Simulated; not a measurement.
Pulling on the Zn1–I3 bond in FIZn (SMILES [F][Zn][I]) (multiplicity 1 held, fragments rigid). Energies count from the point at 2.411 Å.
Geometry at that point (charge 0, multiplicity 1):
```xyz
3

Zn     0.0000     0.0000    -1.2169
F      0.0000     0.0000    -2.9743
I      0.0000     0.0000     1.1939
```

Restricted levels (R-, RO-) in cc, def2 and unpolarised 6-31G sets keep to the state of the molecule at rest. Active spaces are followed from a long bond inwards. Curves can end on different states.

Correlated levels freeze the cores. Filled d and f shells under p-block atoms count as core.

The values were computed with an electronic-structure code (Gaussian basis) for Hartree–Fock, density functionals and correlated methods. Each number belongs to the level named beside it. In def2 rows elements past Kr take small-core potentials, without spin–orbit coupling.

R-PBE/def2-TZVPP gives 3.973 eV for the energy at R = 7.715 Å.

### Question
Where do these levels fall relative to PBE: R-r2SCAN/def2-TZVPP, R-wB97X-V/def2-TZVPP, R-MP2/def2-TZVPP, R-CCSD(T)/def2-TZVPP, SC-NEVPT2 on CASSCF(6,4)/def2-TZVPP, FIC-MRCISD+Q on CASSCF(6,4)/def2-TZVPP.

### Answer
R-r2SCAN/def2-TZVPP 0.413; R-wB97X-V/def2-TZVPP 2.053; R-MP2/def2-TZVPP 0.029; R-CCSD(T)/def2-TZVPP -1.679; SC-NEVPT2 on CASSCF(6,4)/def2-TZVPP -0.623; FIC-MRCISD+Q on CASSCF(6,4)/def2-TZVPP -0.678 eV. 3 of 6 lie above PBE; the widest gap is to R-wB97X-V/def2-TZVPP. With the bond pulled this far, restricted CCSD(T) breaks down and falls well below both multireference levels: its value is a failure of the method, not the bond's true energy.

Doubts at one or more of the structures used: a restricted determinant that unrestricted orbitals would lower (R-PBE/def2-TZVPP, R-r2SCAN/def2-TZVPP, R-wB97X-V/def2-TZVPP, R-MP2/def2-TZVPP, R-CCSD(T)/def2-TZVPP); other coupled-cluster roots lie near (R-CCSD(T)/def2-TZVPP); T1 above 0.05 (R-CCSD(T)/def2-TZVPP); active orbitals that take no part (SC-NEVPT2 on CASSCF(6,4)/def2-TZVPP, FIC-MRCISD+Q on CASSCF(6,4)/def2-TZVPP).

The program is an electronic-structure code.
